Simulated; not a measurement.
The numbers below are computed, except where a source is named.
Ionisation ladder of rutherfordium, from Rf to Rf11+. Each ion is in the ground configuration listed by NIST, and IE = E(next ion) - E(this ion). Code: a radial shooting solver on a logarithmic mesh with Libxc functionals. Model: scalar-relativistic Kohn-Sham, PBE, spin-polarised, spherical densities, finite nucleus; open shells are filled with parallel spins first (spin-orbit coupling, left out, can overturn this in heavy ions); Fermi nuclear charge, rms radius 5.95 fm (estimated from 0.836 A^(1/3) + 0.57 fm).

species      configuration  E (hartree)  IE, Delta-SCF (eV)  -e(HOMO) (eV)     HOMO  IE, NIST (eV)    kind  error (eV)
Rf       [Rn] 5f14 6d2 7s2  -38460.9068               5.936          2.505    6d up           6.02  theory      -0.084
Rf+      [Rn] 5f14 6d1 7s2  -38460.6886              13.851          9.660    6d up          14.35  theory      -0.499
Rf2+         [Rn] 5f14 7s2  -38460.1796              23.869         20.304       7s          23.84  theory      +0.029
Rf3+         [Rn] 5f14 7s1  -38459.3025              32.235         28.425    7s up          31.87  theory      +0.365
Rf4+             [Rn] 5f14  -38458.1178              65.644         56.286       5f             64  theory      +1.644
Rf5+             [Rn] 5f13  -38455.7055              85.001         75.093  5f down             77  theory      +8.001
Rf6+             [Rn] 5f12  -38452.5817              105.39         94.987  5f down            102  theory        +3.4
Rf7+             [Rn] 5f11  -38448.7089              126.70         115.86  5f down            119  theory        +7.7
Rf8+             [Rn] 5f10  -38444.0527              148.87         137.62  5f down            146  theory        +2.8
Rf9+              [Rn] 5f9  -38438.5820              171.82         158.94  6p down            169  theory        +2.8
Rf10+             [Rn] 5f8  -38432.2678              195.50         178.30  6p down            193  theory        +2.5
Rf11+             [Rn] 5f7  -38425.0832              226.22         198.19  6p down            225  theory        +1.2

Reference values: NIST Atomic Spectra Database (exp. = measured, semi-emp. = semi-empirical, theory = theoretical value adopted there). The ionisation energy per charge of the ion left behind rises most, in proportion, at Rf4+ ([Rn] 5f14), from 8.059 to 13.129 eV. Open shells are spherical and high-spin; term and fine-structure splittings are not resolved. Spin-orbit splitting is averaged out at the scalar-relativistic level.

Cost: 13 timed runs behind this took 0.3 to 3 s of wall time each (median 0.32 s), on one thread (processor not recorded).
